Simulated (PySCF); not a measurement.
# `N[Si@@H]([SiH3])C1CC1`, C₃H₁₁NSi₂

Geometry:
```
atom   x (Å)   y (Å)   z (Å)
  N1  -0.527   1.368  -1.187
 Si2  -0.625   0.731   0.418
 Si3  -2.496  -0.615   0.465
  C4   0.965  -0.248   0.695
  C5   1.519  -1.116  -0.399
  C6   2.257   0.112   0.019
  H7  -1.347   1.783  -1.596
  H8   0.287   1.893  -1.464
  H9  -0.613   1.793   1.456
 H10  -3.568  -0.144  -0.420
 H11  -2.242  -2.007   0.083
 H12  -3.089  -0.661   1.805
 H13   1.076  -0.651   1.696
 H14   1.933  -2.080  -0.142
 H15   1.019  -1.100  -1.356
 H16   2.268   0.954  -0.656
 H17   3.178  -0.002   0.573
```

The calculation used GIAO PBE/pcSseg-1 magnetisability, rotational g tensor and spin-rotation constants, non-relativistic, gas phase in PySCF. Geometry: GFN2-xTB.

(1) Give the nuclear spin-rotation constants along the inertial axes (H = +C I·J) beside the isotropic shieldings.

(2) How do the rotational constants and the g tensor change when H7, H8, H9, H10, H11, H12, H13, H14, H15, H16, H17 are replaced by deuterium?

## Answers

(1) Rotational constants 3.6472, 1.3684, 1.1753 GHz. A star marks the isotopologue with that one atom substituted, in its own axes.
| atom | isotope | Caa (kHz) | Cbb (kHz) | Ccc (kHz) | mean (kHz) | σ (ppm) |
| --- | --- | --- | --- | --- | --- | --- |
| N1 | 14N | 0.040 | 0.050 | 0.045 | 0.045 | 261.3 |
| H7 | 1H | -0.233 | -0.090 | -0.142 | -0.155 | 31.9 |
| H8 | 1H | -0.154 | -0.121 | -0.145 | -0.140 | 32.1 |
| H9 | 1H | -0.273 | -0.086 | 0.040 | -0.106 | 25.8 |
| H10 | 1H | -0.135 | -0.072 | -0.081 | -0.096 | 28.4 |
| H11 | 1H | -0.341 | -0.025 | -0.053 | -0.139 | 28.2 |
| H12 | 1H | -0.218 | -0.104 | -0.024 | -0.115 | 28.3 |
| H13 | 1H | -0.380 | -0.078 | -0.074 | -0.177 | 31.8 |
| H14 | 1H | -0.353 | -0.011 | -0.122 | -0.162 | 31.0 |
| H15 | 1H | -0.336 | -0.138 | -0.016 | -0.164 | 31.0 |
| H16 | 1H | -0.373 | -0.001 | -0.134 | -0.169 | 31.4 |
| H17 | 1H | -0.092 | -0.134 | -0.099 | -0.108 | 30.9 |
| Si2 | 29Si* | -2.316 | -0.795 | -0.748 | -1.286 | 363.3 |
| Si3 | 29Si* | -1.782 | -0.671 | -0.605 | -1.019 | 459.8 |
| C4 | 13C* | 0.563 | 0.115 | 0.145 | 0.274 | 182.9 |
| C5 | 13C* | 0.424 | 0.140 | 0.185 | 0.250 | 179.3 |
| C6 | 13C* | 0.563 | 0.155 | 0.134 | 0.284 | 177.9 |

For the geometry as given, no vibrational averaging.

(2) Constants 2.8753, 1.1628, 0.9998 GHz; g -0.0150, -0.0050, -0.0027, against -0.0190, -0.0059, -0.0031 before.

The PySCF run behind this (17 atoms in its input) needed 62 s on one thread of Arm Neoverse N1, with a peak memory of 0.65 GiB. The host was shared with other jobs, which can slow a run.
